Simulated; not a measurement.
Reactions of ClH3S2Si (`S[SiH](S)Cl`).

Gas-phase electronic energies from the program, PBE0-D4/def2-TZVP geometries. CBS: MP2 limit from def2 TZ/QZ plus the TZ coupled-cluster correction, frozen cores. This one scheme is used for every species. Functionals use def2-TZVPP. One conformer a species, not always the lowest.

```csv
reaction,ωB97X-V (kJ/mol),CCSD(T)/CBS(def2) (kJ/mol)
`S[SiH](S)Cl` + `N[SiH2]O[Si](N)(O)O` → `O[Si](S)(S)Cl` + `N[SiH2]O[SiH](N)O`,8,10
`S[SiH](S)Cl` + `C[O][AlH2]` → `CO[SiH](S)Cl` + `[AlH2][SH]`,-30,-31
`S[SiH](S)Cl` + `C[O][AlH][CH2]F` → `FC[SiH](S)Cl` + `C[O][AlH][SH]`,-62,-62
`S[SiH](S)Cl` + `C=C(S)[SiH2][SiH3]` → `S[SiH](S)S` + `C=C(Cl)[SiH2][SiH3]`,47,48
`S[SiH](S)Cl` + `CC(C)=N` → `C[SiH](S)Cl` + `CC(=N)S`,48,49
`S[SiH](S)Cl` + `OCBCl` → `OC[SiH](S)Cl` + `SBCl`,-9,-9
`S[SiH](S)Cl` + `BO[Si](O)(O)O` → `BO[SiH](S)Cl` + `O[Si](O)(O)S`,5,8
`S[SiH](S)Cl` + `CCCCCl` → `S[SiH](Cl)CCl` + `CCCS`,78,79
`S[SiH](S)Cl` + `ClC[SiH2]Cl` → `S[SiH2]Cl` + `S[SiH](Cl)CCl`,-4,-3
`S[SiH](S)Cl` + `COC(C)(O)F` → `O[SiH](S)S` + `COC(C)(F)Cl`,29,25
```

Largest T1 diagnostic: 0.013, for `SBCl`.

Wall-clock times of runs on species here: PBE0-D4/def2-TZVP vibrational analysis (19 runs), 26 s to 8.4 min each. They ran on 2 to 4 threads of various AMD EPYC, Arm Neoverse and Intel Xeon processors (where recorded), plus one NVIDIA H100 GPU for one of the runs. Some shared hosts and GPUs; development build.
